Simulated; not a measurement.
PBE against PBE0 for TiHCl3, multiplicity 1. Each level is taken at its own relaxed geometries (where no basis is named, def2-TZVP; DFT functionals carry a dispersion term only where D3 is named).

The structure compared is the lowest at PBE0 among those that both levels reach and that pass the checks made (modes over 15 cm⁻¹, clear bonding, no singlet with degenerate open orbitals and, where defined, T1 under 0.022 for singlets or 0.03 for open shells and <S²> within 0.1 of the pure value). Its geometry at PBE0:

```xyz
5

Ti     0.0000     0.0298     0.0073
Cl     1.8303    -0.6097     0.9667
Cl     0.0000     2.0571    -0.7472
Cl    -1.8303    -0.6097     0.9667
H      0.0000    -0.8675    -1.3891
```
Charge 0, spin multiplicity 1.

```tsv
quantity	PBE	PBE0	PBE − PBE0
mean Cl–Ti bond (Å)	2.178	2.163	+0.015
mean Ti–H bond (Å)	1.685	1.660	+0.026
highest mode (cm⁻¹)	1741	1837	-95
harmonic zero-point energy (kcal/mol)	6.33	6.61	-0.29
```

The ab initio and DFT runs are restricted. Only some starts were tried; other isomers or loose complexes may lie lower. Modes are matched by rank, not by symmetry. 

PBE0 is itself an approximate functional, so these are differences between two approximations. Differences are taken before rounding.
Like structures have the same bonds, angles within 12° and torsions within 30°; open shells and d-metal species must also agree within 0.045 Å and 12 % in the top mode, and such a diatomic may not be both longer by over 0.015 Å and stiffer by over 3 % at one level, to screen out the grossest mismatches of electronic state.
Bonds are judged by distance (1.2 times the sum of covalent radii, 1.32 for bridging hydrogen, 1.5 where pieces are held stiffly; atoms across a flat four-ring of two O, N, S or halogen bridges, and doubly bridged s-block atoms, are not joined).
